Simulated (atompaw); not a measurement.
**Pseudopotential generation for bismuth (Bi): PAW (atompaw), LDA (PW92), scalar-relativistic.**

The input file (atompaw 4.2.0.5):

```
Bi 83
LDA-PW scalarrelativistic loggrid 2001 logderivrange -3 5 201
6 6 5 4 0 0
6 1 2.5
0 0 0
c
c
c
c
c
v
c
c
c
c
v
c
c
c
c
2
2.50 2.05 1.85 1.50
y
-0.6
n
y
-0.05
n
y
0.45
y
3.05
n
custom polynom2 7 10 vanderbiltortho besselshape
3 0 vpsmatchnc
1.55
2.50
2.50
2.50
2.35
2.35
PWSCFOUT
UPFDX 0.0125d0 UPFXMIN -7.d0 UPFZMESH 83.d0
END
```

Command:

```bash
atompaw < Bi.input > Bi.log
```

Resulting log (summary file):

```
[... start of the log left out ...]
   Valence                  :     -772.94008704639418

 PAW parameters:
       lmax =            2
         rc =    2.5009331039487299
        irc =         1498
   rc_shape =    2.0621636281293418
    rc_vloc =    1.8596931041773961
    rc_core =    1.5020513915747680
   Vloc: VPS match (norm-conservation) with l= 3;e=   0.0000E+00
   Projector type: improved polynomial pseudization + Vanderbilt ortho.
   Bessel compensation charge shape zeroed at   2.0622E+00

 Number of basis functions     6
 No.   n  nodes  l      Energy         Cp coeff         Occ
  1    6    5    0   -0.1356599E+01  0.1397880E+01  0.2000000E+01
  2  999    6    0   -0.6000000E+00  0.2559250E-01  0.0000000E+00
  3    6    4    1   -0.5958775E+00  0.3298976E+03  0.2500000E+01
  4  999    5    1   -0.5000000E-01  0.8122967E+02  0.0000000E+00
  5  999    3    2    0.4500000E+00  0.1879944E+02  0.0000000E+00
  6  999    4    2    0.3050000E+01  0.1692682E+01  0.0000000E+00

 Eigenvalues of overlap operator (in the basis of projectors):
    1       -2.27409805E-01
    2        4.47183319E-01
    3        7.25162681E-01
    4        9.40944218E+00
    5        2.12979459E+03
    6        3.60178644E+03

The overlap operator has at least one negative eigenvalue!
It might be not positive definite...
Program is stopping.
This probably means that your projectors are too similar
or that your PAW basis is incomplete.
Advice: try to change your input parameters (f.i. : reference energies).
```

The run stopped because the overlap operator built from these waves and projectors is not positive definite.

The run took about 21 s on one core of a shared server CPU.
